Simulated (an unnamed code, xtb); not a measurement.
## Ranking isomers of CH4F3GeN

5 gas-phase structures of CH4F3GeN, from a drawn sample of its isomers (lower ones may exist). Each was relaxed with GFN2-xTB; where two conformers were screened, the lower at r2SCAN-D4/def2-SVP is listed:

A. `C[NH][Ge]([F])([F])[F]`, a singlet
B. `N[C@H](F)[GeH]([F])[F]`, a singlet
C. `FC[NH][GeH]([F])[F]`, a singlet
D. a singlet given by its coordinates
E. `[NH2][Ge]([F])([F])[CH2]F`, a singlet

D (Å):

```xyz
10

C     2.5554    2.3123    0.8102
F     0.5637    3.8880    2.4509
F    -0.7926    1.4930    2.9017
F    -0.4356    2.5416    0.3445
Ge    0.5119    2.1715    1.8515
N     2.5180    3.4787    0.1443
H     1.8950    3.5308   -0.6515
H     2.5317    4.3226    0.7026
H     2.5463    1.4245    0.1917
H     3.2367    2.2794    1.6497
```

Close contacts (Å): C1–Ge5 2.30, C1–N6 1.34, F2–Ge5 1.82, F3–Ge5 1.81, F4–Ge5 1.82, C1–H9 1.08, C1–H10 1.08, N6–H7 1.01, N6–H8 1.01.

Task: Make a reasoned guess at their ranking by r2SCAN-D4/def2-SVP single-point energy.

Result: Calculated order at r2SCAN-D4/def2-SVP: A (0.0), D (20.8), C (23.9), E (24.5), B (33.4) kcal/mol. Less than 1 kcal/mol parts C and E, so the order within that pair means little.

Energies above the lowest of each column, in kcal/mol; the last columns are at PBE0-D4/def2-SVP geometries and were run for some of them only (a dash: not run or not comparable):

```csv
structure,GFN2-xTB,HF/STO-3G,r2SCAN-D4/def2-SVP,PBE0-D4/def2-SVP,CCSD(T)/def2-SVP + ΔMP2/def2-TZVPP
A,0.0,0.0,0.0,0.0,0.0
D,1.1,83.4,20.8,4.7,6.4
C,16.9,11.9,23.9,22.6,27.5
E,23.9,14.4,24.5,–,–
B,28.3,37.6,33.4,–,–
```

Every level run on A puts it lowest or level with the lowest. Flexible structures stand in one conformer each, not always the lowest. Frequencies (GFN2-xTB) were run for A, C, D alone. The ΔMP2 step shifts differences by up to 3.4 kcal/mol, which makes them less sure. ΔMP2 is the change of the MP2 energy from the smaller to the larger basis.

Over these structures GFN2-xTB departs from r2SCAN-D4/def2-SVP by 5.5 kcal/mol on average once a common shift is removed. The r2SCAN-D4/def2-SVP energy: about 2.7 s on a shared host (unnamed code).

Hardware used for the timed runs behind this: 2 threads of Arm Neoverse V2. The machines were shared, and the unnamed code was a development build.
